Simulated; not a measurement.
Results of a calculation; reference values are marked as such.
The fermium ion Fm3+, 97 electrons, occupied as [Rn] 5f11.

Level of theory: Dirac Kohn-Sham, OLYP, spin-unpolarised, spherical densities, point nucleus; open shells are shared between the two j in proportion to 2j + 1 (a radial shooting solver on a logarithmic mesh with Libxc functionals).

Energy parts (eV):
part                       energy
total                  -950556.02
kinetic                1232871.71
electron-nucleus      -2515221.01
Hartree                 347351.48
exchange-correlation    -15558.19

Orbitals (lengths in bohr, moments of r in powers of bohr; <r^-3> diverges for s and p1/2):
orbital     occ.  eigenvalue (eV)       <r^4>  <r^-3>
1s1/2          2        -142584.9   1.230e-07       -
2s1/2          2        -27544.92  0.00001595       -
2p1/2          2        -26613.32   8.894e-06       -
2p3/2          4        -20758.68  0.00001967   48040
3s1/2          2        -7155.635   0.0005672       -
3p1/2          2        -6735.905   0.0004742       -
3p3/2          4        -5356.906   0.0008432   12370
3d3/2          4        -4722.632   0.0005214    2222
3d5/2          6        -4457.956   0.0006106    1621
4s1/2          2        -1930.072     0.01105       -
4p1/2          2        -1737.179     0.01103       -
4p3/2          4        -1362.447     0.01836    3421
4d3/2          4        -1065.209     0.01832   587.6
4d5/2          6        -998.7533     0.02094   415.6
4f5/2          6        -606.6695     0.01944   107.9
4f7/2          8        -588.1870     0.02071   99.77
5s1/2          2        -466.5273      0.1797       -
5p1/2          2        -387.2103      0.2079       -
5p3/2          4        -289.8924      0.3510   882.5
5d3/2          4        -175.5936      0.5379   130.2
5d5/2          6        -161.1899      0.6265   90.22
5f5/2    4.71429         -35.9858       3.472   12.93
5f7/2    6.28571         -33.8814       3.998   11.59
6s1/2          2         -89.3113       4.179       -
6p1/2          2         -65.3456       6.492       -
6p3/2          4         -49.4515       12.79   135.4
6d3/2          0         -24.1685       58.54   10.34
6d5/2          0         -23.0594       69.89   6.856
7s1/2          0         -24.9150       136.7       -

The highest occupied level is 5f7/2 at -33.881 eV. For comparison, the ionisation energy in NIST's Atomic Spectra Database is 39.3 eV (semi-empirical). In exact Kohn-Sham theory the highest level is minus the ionisation energy, but local and semilocal functionals leave it too shallow, through self-interaction and a potential that decays too fast; potentials with the right tail come closer.

Beside tabulated values, note that spin-unpolarised runs miss the spin-polarisation part of the exchange energy of open shells.

Cost: the run behind this took 0.18 s (wall time) on one thread (processor not recorded).
